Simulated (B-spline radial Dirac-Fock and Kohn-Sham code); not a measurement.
Electron momentum distribution of Pu: Compton profiles

System: neutral plutonium, configuration [Rn] 5f6 7s2.

The computed values come from a radial B-spline solver: the impulse approximation on Dirac-Fock densities. pz is in atomic units of momentum; subshell profiles are per electron, for a selection of subshells; open shells are spread over both j values by their weights.

```
 pz   J total   J 2p1/2   J 4f7/2   J 5p1/2   J 7s1/2  tabulated J
0.2     12.21    0.0124    0.0459     0.149      1.05         12.2
0.3     11.00    0.0124    0.0459     0.149     0.501         11.0
0.4     10.23    0.0124    0.0459     0.149     0.201         10.2
0.5     9.784    0.0124    0.0459     0.149    0.0896         9.77
0.6     9.452    0.0124    0.0459     0.149    0.0647         9.44
0.8     8.763    0.0124    0.0459     0.148    0.0609         8.74
  1     8.001    0.0124    0.0459     0.146    0.0446         7.98
1.2     7.296    0.0124    0.0459     0.143    0.0254         7.28
1.4     6.718    0.0124    0.0459     0.138    0.0127         6.71
1.6     6.262    0.0124    0.0459     0.132   0.00647         6.26
1.8     5.892    0.0124    0.0459     0.125   0.00414         5.90
  2     5.572    0.0124    0.0459     0.116   0.00358         5.58
2.5     4.838    0.0124    0.0459    0.0905   0.00337         4.84
  3     4.135    0.0124    0.0458    0.0644   0.00236         4.14
  4     3.039    0.0124    0.0453    0.0268  0.000641         3.04
  5     2.437    0.0123    0.0439    0.0130  0.000374         2.44
  7     1.809    0.0123    0.0374    0.0108  0.000235         1.81
 10     1.123    0.0122    0.0232   0.00411  4.72e-05         1.10
 15    0.5564    0.0117   0.00729   0.00111  2.70e-05        0.560
 20    0.3194    0.0107   0.00201  0.000792  5.77e-06        0.320
 30    0.1294   0.00791  0.000166  0.000102  3.53e-06        0.130
 40   0.06256   0.00509  1.81e-05  6.44e-05  1.11e-06       0.0630
 60   0.02066   0.00180    < 1e-6  3.64e-05    < 1e-6       0.0210
100  0.004956  0.000260    < 1e-6  5.35e-06    < 1e-6      0.00500
```

Q: What is the peak value J(0), and which subshell contributes most to it?

A: J(0) = 14.16. The 7s1/2 subshell gives the largest part, 28 %.

Mean momentum ⟨p⟩ by subshell (a.u.): 1s1/2 116, 2s1/2 41.2, 2p1/2 53.4, 2p3/2 42.4, 3s1/2 20.4, 3p1/2 24.2, 3p3/2 20.9, 3d3/2 25.1, 3d5/2 24.2, 4s1/2 10.9, 4p1/2 12.3, 4p3/2 10.9, 4d3/2 12.3, 4d5/2 11.9, 4f5/2 13.0, 4f7/2 12.8, 5s1/2 5.47, 5p1/2 5.88, 5p3/2 5.25, 5d3/2 5.32, 5d5/2 5.13, 5f5/2 3.81, 5f7/2 3.69, 6s1/2 2.27, 6p1/2 2.29, 6p3/2 1.91, 7s1/2 0.535.

Tabulated profile: Biggs, Mendelsohn and Mann, At. Data Nucl. Data Tables 16, 201 (1975), a Hartree-Fock calculation.
